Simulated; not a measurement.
Bond length: PBE against PBE0 for 7 species with C–Cl bonds (Å; each level at its own relaxed geometries; where no basis is named, def2-TZVP; DFT functionals carry a dispersion term only where D3 is named).

```tsv
species	quantity	PBE
CH6Cl2Si2 (SMILES ClC[SiH2][SiH2]Cl), singlet	mean C–Cl bond	1.804
C2H6Cl2Si (SMILES ClC[SiH2]CCl), singlet	mean C–Cl bond	1.806
C2H9ClSi2 (SMILES [SiH3][SiH2]CCCl), singlet	mean C–Cl bond	1.815
C2H5ClSi (SMILES C=C([SiH3])Cl), singlet	mean C–Cl bond	1.758
C2H7ClSi (SMILES C[C@@H]([SiH3])Cl), singlet	mean C–Cl bond	1.824
CH4Cl2Si (SMILES [SiH3]C(Cl)Cl), singlet	mean C–Cl bond	1.796
C2H5ClSi2 (SMILES [SiH3][SiH2]C#CCl), singlet	mean C–Cl bond	1.630
```

Problem. Predict the sign and size of the difference between PBE and PBE0 for these rows.

Solution. Over these rows PBE lies above PBE0 in 7 and below it in 0. Mean signed difference +0.018 Å (median +0.019), mean absolute 0.018 Å. Range: +0.007 (C2H5ClSi2 (SMILES [SiH3][SiH2]C#CCl), singlet) to +0.022 (C2H9ClSi2 (SMILES [SiH3][SiH2]CCCl), singlet); nearest: C2H5ClSi2 (SMILES [SiH3][SiH2]C#CCl), singlet.

| species | quantity | PBE | PBE0 | PBE − PBE0 |
|---|---|---|---|---|
| C2H5ClSi2 (SMILES [SiH3][SiH2]C#CCl), singlet | mean C–Cl bond | 1.630 | 1.623 | +0.007 |
| C2H5ClSi (SMILES C=C([SiH3])Cl), singlet | mean C–Cl bond | 1.758 | 1.742 | +0.016 |
| CH6Cl2Si2 (SMILES ClC[SiH2][SiH2]Cl), singlet | mean C–Cl bond | 1.804 | 1.786 | +0.018 |
| C2H6Cl2Si (SMILES ClC[SiH2]CCl), singlet | mean C–Cl bond | 1.806 | 1.787 | +0.019 |
| CH4Cl2Si (SMILES [SiH3]C(Cl)Cl), singlet | mean C–Cl bond | 1.796 | 1.777 | +0.020 |
| C2H9ClSi2 (SMILES [SiH3][SiH2]CCCl), singlet | mean C–Cl bond | 1.815 | 1.793 | +0.022 |
| C2H7ClSi (SMILES C[C@@H]([SiH3])Cl), singlet | mean C–Cl bond | 1.824 | 1.802 | +0.022 |

PBE0 is itself an approximate functional, so these are differences between two approximations. How the rows were picked: each rests on the lowest structure that PBE0 found for a species, here main-group singlets alone whose bonds of this kind lie within 0.06 Å of each other, and only if it has the bonds drawn (isomer and cluster sets apart). 8 such values of this class stand on points that pass the checks (modes over 15 cm⁻¹, clear bonding, no singlet with degenerate open orbitals and, where defined, T1 under 0.022 for singlets or 0.03 for open shells and <S²> within 0.1 of the pure value); species with a large T1 in CCSD(T) are not taken. For 8 of them PBE reaches like points (same bonds, angles within 12°, torsions within 30°, angle sums at three-coordinate atoms within 8°) that pass too. These 7, one a species, are a random draw from those not tabulated elsewhere. Differences are taken before rounding.
